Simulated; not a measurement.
Computed with an electronic-structure code on PBE0-D4/def2-TZVP structures; ΔE is electronic, products minus reactants. CCSD(T)/CBS is the MP2 limit (def2-TZVPP, def2-QZVPP) plus CCSD(T) − MP2 in def2-TZVPP, frozen cores. Functionals use def2-TZVPP. B3LYP here is the variant with VWN-RPA as its local correlation; programs differ in this. Elements past krypton have def2 core potentials. For Sn outer-core shells are correlated without core-valence functions, which leaves a few kJ/mol of doubt a bond. Each species was taken in one conformer, which may not be the lowest.

Reaction (redistribution): `CB(C)BN` + `Cl[SiH2][SnH3]` → `C[B](C)[SnH3]` + `NB[SiH2]Cl`

```csv
level,ΔE (kJ/mol),difference from CCSD(T)/CBS
PBE-D4,15.5,3.6
r2SCAN-D4,16.1,4.2
B3LYP-D4,16.4,4.5
ωB97X-V,16.0,4.1
PBE,16.4,4.5
r2SCAN,16.3,4.4
PBE0,17.8,5.9
SCS-MP2/def2-TZVPP,10.4,-1.5
SCS-MP2/def2-QZVPP,11.6,-0.3
MP2/CBS(def2),11.6,-0.3
CCSD(T)/CBS,11.9,0
```

Largest T1 diagnostic among the species: 0.012.

In def2-TZVPP, CCSD(T) changes the Hartree–Fock value by −9.9 kJ/mol (the triples alone add −1.7 kJ/mol) and MP2 changes it by −10.2 kJ/mol.

CCSD(T)/CBS has its own doubt, a few kJ/mol and more with outer-core shells, so smaller differences from it don't rank the levels.

Wall-clock times of runs on species here (8 to 14 atoms): PBE-D4/def2-TZVPP single point (4 runs), 2.1 to 3.2 s each; CCSD(T)/def2-TZVPP single point (4 runs), 96 s to 3.5 min each. They ran on 2 to 4 threads of Arm Neoverse V1 or Arm Neoverse V2. The hosts were shared, and the program was a development build.
